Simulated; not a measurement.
The numbers below are computed, except where a source is named.
Coulomb parameter of the 5f shell of neutral fermium in the model configuration [Rn] 5f10 6d2 7s2, as a second difference U = [E(n + 0.25) + E(n - 0.25) - 2 E(n)] / (0.25)^2 with all orbitals relaxed. "Bare": the charge of the atom changes with n. "Screened": the 6d shell takes up the change at fixed total charge, which measures U(5f,5f) + U(6d,6d) - 2 U(5f,6d). Level of theory: scalar-relativistic Kohn-Sham, PBE, spin-unpolarised, spherical densities, point nucleus (a radial shooting solver on a logarithmic mesh with Libxc functionals).

case	configuration	E - E(n) (eV)
start	[Rn] 5f10 6d2 7s2	0.000
bare +0.25	[Rn] 5f10.25 6d2 7s2	-3.224
bare -0.25	[Rn] 5f9.75 6d2 7s2	3.948
screened +0.25	[Rn] 5f10.25 6d1.75 7s2	-2.832
screened -0.25	[Rn] 5f9.75 6d2.25 7s2	3.058

U(bare) = 11.581 eV, U(screened by 6d) = 3.614 eV, against the Slater integral F0(5f,5f) = 23.808 eV with frozen orbitals. The step up makes a negative ion, whose loosely bound charge lowers the bare value.

Cost: 5 timed runs behind this took 0.16 to 0.18 s of wall time each (median 0.16 s), on one thread (processor not recorded).
